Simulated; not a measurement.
All-electron atom: Am XXXIII in [Kr] 4d10 4f14 5s2 5p1. All-electron calculation, scalar-relativistic Kohn-Sham, LB94 model potential, spin-polarised, spherical densities, finite nucleus; open shells are filled with parallel spins first (spin-orbit coupling, left out, can overturn this in heavy ions); Fermi nuclear charge, rms radius 5.9048 fm. Program: a radial shooting solver on a logarithmic mesh with Libxc functionals.

Normalised radial functions P(r) = r R(r), r in bohr:

```
   r/bohr * 4f up (the largest magnitude, 1.85, reaches the edge; | marks zero)
  0.00116 *
 0.001499 *
 0.001952 *
 0.002521 *
 0.003283 *
  0.00424 *
 0.005521 *
 0.007132 *
 0.009287 *
    0.012 *
  0.01562 *
  0.02034 *
  0.02628 *
  0.03421 |*
   0.0442 | *
  0.05755 |    *
  0.07434 |        *
   0.0968 |                *
    0.125 |                           *
   0.1628 |                                        *
   0.2103 |                                                  *
   0.2739 |                                                      *
   0.3538 |                                                *
   0.4606 |                                 *
   0.5998 |                 *
   0.7748 |     *
    1.009 |*
    1.303 *
    1.697 *
```

4f up: eigenvalue -1368.7 eV, 0 radial nodes, <r> = 0.322 bohr, 90 % of the charge inside 0.492 bohr.

Run time: the calculation behind this took 0.32 s of wall time on one thread (processor not recorded).
